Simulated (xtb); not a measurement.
xtb input (GFN2-xTB) for CsCl in the triplet state, an excited state (the ground state is the ionic closed-shell singlet):

```bash
xtb mol.xyz --gfn 2 --ohess tight --chrg 0 --uhf 2
```
mol.xyz:
```
2

Cs    -0.89638740    -0.77431713    -0.83375523
Cl     0.86889094     0.76025493     0.83701009
```

Output:

```
-----------------------------------------------------------
     |                   =====================                   |
     |                           x T B                           |
     |                   =====================                   |
     |                         S. Grimme                         |
     |          Mulliken Center for Theoretical Chemistry        |
     |                    University of Bonn                     |
      -----------------------------------------------------------

   xtb is free software: you can redistribute it and/or modify it under
   the terms of the GNU Lesser General Public License as published by
   the Free Software Foundation, either version 3 of the License, or
   (at your option) any later version.

   xtb is distributed in the hope that it will be useful,
   but WITHOUT ANY WARRANTY; without even the implied warranty of
   MERCHANTABILITY or FITNESS FOR A PARTICULAR PURPOSE.  See the
   GNU Lesser General Public License for more details.

   Cite this work as:
   * C. Bannwarth, E. Caldeweyher, S. Ehlert, A. Hansen, P. Pracht,
     J. Seibert, S. Spicher, S. Grimme, WIREs Comput. Mol. Sci., 2020, 11,
     e01493. DOI: 10.1002/wcms.1493

   for GFN2-xTB:
   * C. Bannwarth, S. Ehlert and S. Grimme., J. Chem. Theory Comput., 2019,
     15, 1652-1671. DOI: 10.1021/acs.jctc.8b01176
   for GFN1-xTB:
   * S. Grimme, C. Bannwarth, P. Shushkov, J. Chem. Theory Comput., 2017,
     13, 1989-2009. DOI: 10.1021/acs.jctc.7b00118
   for GFN0-xTB:
   * P. Pracht, E. Caldeweyher, S. Ehlert, S. Grimme, ChemRxiv, 2019, preprint.
     DOI: 10.26434/chemrxiv.8326202.v1
   for GFN-FF:
   * S. Spicher and S. Grimme, Angew. Chem. Int. Ed., 2020, 59, 15665-15673.
     DOI: 10.1002/anie.202004239

   for ALPB and GBSA implicit solvation:
   * S. Ehlert, M. Stahn, S. Spicher, S. Grimme, J. Chem. Theory Comput.,
     2021, 17, 4250-4261. DOI: 10.1021/acs.jctc.1c00471

   for ddCOSMO and CPCM-X implicit solvation:
   * M. Stahn, S. Ehlert, S. Grimme, J. Phys. Chem. A,
     2023, XX, XXXX-XXXX. DOI: 10.1021/acs.jpca.3c04382

   for DFT-D4:
   * E. Caldeweyher, C. Bannwarth and S. Grimme, J. Chem. Phys., 2017,
     147, 034112. DOI: 10.1063/1.4993215
   * E. Caldeweyher, S. Ehlert, A. Hansen, H. Neugebauer, S. Spicher,
     C. Bannwarth and S. Grimme, J. Chem. Phys., 2019, 150, 154122.
     DOI: 10.1063/1.5090222
   * E. Caldeweyher, J.-M. Mewes, S. Ehlert and S. Grimme, Phys. Chem. Chem. Phys.
     2020, 22, 8499-8512. DOI: 10.1039/D0CP00502A

   for sTDA-xTB:
   * S. Grimme and C. Bannwarth, J. Chem. Phys., 2016, 145, 054103.
     DOI: 10.1063/1.4959605

   in the mass-spec context:
   * V. Asgeirsson, C. Bauer and S. Grimme, Chem. Sci., 2017, 8, 4879.
[...]

Wiberg/Mayer (AO) data.
largest (>0.10) Wiberg bond orders for each atom

 ---------------------------------------------------------------------------
     #   Z sym  total        # sym  WBO       # sym  WBO       # sym  WBO
 ---------------------------------------------------------------------------
     1  55 Cs   0.000
     2  17 Cl   0.000
 ---------------------------------------------------------------------------

molecular dipole:
                 x           y           z       tot (Debye)
 q only:        0.060       0.052       0.056
   full:        0.138       0.120       0.131       0.571
molecular quadrupole (traceless):
                xx          xy          yy          xz          yz          zz
 q only:       -0.003      -0.003      -0.000      -0.002      -0.001       0.003
  q+dip:       -0.096      -0.679       0.099      -0.736      -0.638      -0.003
   full:       -0.131      -0.945       0.138      -1.025      -0.889      -0.007

           -------------------------------------------------
Molecule has the following symmetry elements: (Cinf) (sigma)
It seems to be the Cinfv point group
          |                Geometry Summary                 |
           -------------------------------------------------

      molecular mass/u    :      168.3583895
   center of mass at/Å    :       -0.9650336      -0.8339819      -0.8987142
  moments of inertia/u·Å² :       -0.1430680E-12   0.8016920E+03   0.8016920E+03
rotational constants/cm⁻¹ :       -0.1178295E+15   0.2102757E-01   0.2102757E-01

           -------------------------------------------------
          |               Frequency Printout                |
           -------------------------------------------------
 vibrational frequencies (cm⁻¹)
eigval :        0.00     0.00     0.00     0.00     0.00    29.74
 reduced masses (amu)
   1: 55.97   2: 55.97   3:112.38   4:112.38   5:112.38   6: 55.97
 IR intensities (km·mol⁻¹)
   1:  0.02   2:  0.02   3:  0.00   4:  0.00   5:  0.00   6:  1.03
 Raman intensities (Ä⁴*amu⁻¹)
   1:  0.00   2:  0.00   3:  0.00   4:  0.00   5:  0.00   6:  0.00
 output can be read by thermo (or use thermo option).
 writing <g98.out> molden fake output.
 recommended (thermochemical) frequency scaling factor: 1.0
           -------------------------------------------------
          |             Thermodynamic Functions             |
           -------------------------------------------------

cin symmetry found (for desy threshold:  0.10E+00) used in thermo

          ...................................................
          :                      SETUP                      :
          :.................................................:
          :  # frequencies                           1      :
          :  # imaginary freq.                       0      :
          :  linear?                              true      :
          :  only rotor calc.                    false      :
          :  symmetry                              cin      :
          :  rotational number                       1      :
          :  scaling factor                  1.0000000      :
          :  rotor cutoff                   50.0000000 cm⁻¹ :
          :  imag. cutoff                  -20.0000000 cm⁻¹ :
          :.................................................:

    mode    ω/cm⁻¹     T·S(HO)/kcal·mol⁻¹    T·S(FR)/kcal·mol⁻¹   T·S(vib)
   ------------------------------------------------------------------------
       1     29.74    -1.74310 ( 11.13%)    -1.21010 ( 88.87%)    -1.26942
   ------------------------------------------------------------------------

   temp. (K)  partition function   enthalpy   heat capacity  entropy
                                   cal/mol     cal/K/mol   cal/K/mol   J/K/mol
 298.15  VIB   7.48                  550.996      1.104      4.258
         ROT  0.985E+04              592.502      1.987     20.262
         INT  0.737E+05             1143.497      3.091     24.519
         TR   0.211E+28             1481.254      4.968     41.252
         TOT                        2624.7511     8.0593    65.7714   275.1875

       T/K    H(0)-H(T)+PV         H(T)/Eh          T*S/Eh         G(T)/Eh
   ------------------------------------------------------------------------
    298.15    0.418281E-02    0.425057E-02    0.312501E-01   -0.269995E-01
   ------------------------------------------------------------------------

         :::::::::::::::::::::::::::::::::::::::::::::::::::::
         ::                  THERMODYNAMIC                  ::
         :::::::::::::::::::::::::::::::::::::::::::::::::::::
         :: total free energy          -4.659609400173 Eh   ::
         ::.................................................::
         :: total energy               -4.632609861067 Eh   ::
         :: zero point energy           0.000067762600 Eh   ::
         :: G(RRHO) w/o ZPVE           -0.027067301705 Eh   ::
         :: G(RRHO) contrib.           -0.026999539106 Eh   ::
         :::::::::::::::::::::::::::::::::::::::::::::::::::::

optimized geometry written to: xtbopt.xyz

           -------------------------------------------------
          | TOTAL ENERGY               -4.632609861067 Eh   |
Note: The following floating-point exceptions are signalling: IEEE_UNDERFLOW_FLAG IEEE_DENORMAL
normal termination of xtb
          | TOTAL ENTHALPY             -4.628359291386 Eh   |
          | TOTAL FREE ENERGY          -4.659609400173 Eh   |
          | GRADIENT NORM               0.000058575187 Eh/α |
          | HOMO-LUMO GAP               2.605386472221 eV   |
           -------------------------------------------------

------------------------------------------------------------------------
------------------------------------------------------------------------
 total:
 SCF:
 ANC optimizer:
 analytical hessian:
```

In the triplet the atoms move far apart during the optimisation and end as a barely bound pair of nearly neutral atoms. The frequency, dipole and thermochemistry above belong to this pair, not to ground-state CsCl.
